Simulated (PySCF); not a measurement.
Telling isomers of C$_{6}$H$_{4}$ClF$_{3}$ apart by NMR

PySCF calculation with GFN2-xTB geometry and shieldings: GIAO PBE0/pcSseg-1; relativity neglected, single conformer, no solvent model, averaged over atoms made equivalent by symmetry, fast rotation or ring inversion.

δ = σ(ref) − σ, references computed at the same level: TMS for 1H, 13C. Splittings of carbon signals by F and P are missing where no couplings were computed. Where no couplings were computed, multiplicities follow the n + 1 count of equivalent neighbours, and m marks all less simple cases (inequivalent or close neighbours, rings, F or P nearby). Shifts are as computed. Against solution values, carbons near 30 ppm lie about +3 ppm off and those near 130 ppm about +5 ppm; carbons on Cl a further +6 ppm. Of 1211 compounds with measured shifts, 218 miss one by over three times the rms of a fit or turn the order of signals round; such compounds aren't used in these exercises. Carbons bonded to Cl come out too deshielded.

(1) Tabulate the signals of `C#CC(=C)[C@@H](Cl)C(F)(F)F`, `FC(F)=C(F)C#CCCCl` and their relative energies.

(2) What is the quickest way to tell C#CC(=C)[C@@H](Cl)C(F)(F)F from FC(F)=C(F)C#CCCCl?

Results:

(1) 
```tsv
SMILES	carbon types	δC	δH	E rel. (kcal/mol)
C#CC(=C)[C@@H](Cl)C(F)(F)F	3×C 2×CH 1×CH2	139.0, 133.2, 132.8, 95.0, 82.8, 68.7	6.19 (m, 1H), 6.08 (m, 1H), 4.52 (m, 1H), 2.95 (s, 1H)	0.0
FC(F)=C(F)C#CCCCl	4×C 2×CH2	174.9, 124.3, 111.6, 74.2, 47.7, 26.8	3.74 (t, 2H), 2.96 (t, 2H)	13.9
```

Energies are electronic energies at PBE0/pcSseg-1 on these geometries, without zero-point or thermal terms, each for the one conformer computed, which needn't be the lowest.

(2) Both give the same number of carbon signals, but DEPT or the intensities differ. The first has a terminal =CH2 carbon at 139.0 ppm, the second an sp3 CH2 bonded to Cl at 47.7 ppm. Their most deshielded carbons lie at 139.0 and 174.9 ppm. In the proton spectra the most deshielded non-exchanging signals are 6.19 (m, 1H) and 3.74 (t, 2H).

Of two timed runs behind this (PBE0/pcSseg-1 NMR shielding; inputs of 14 atoms), the shorter needed 37 s of wall time and the longer 42 s, on one thread of Arm Neoverse V1. The hosts were shared with other jobs.
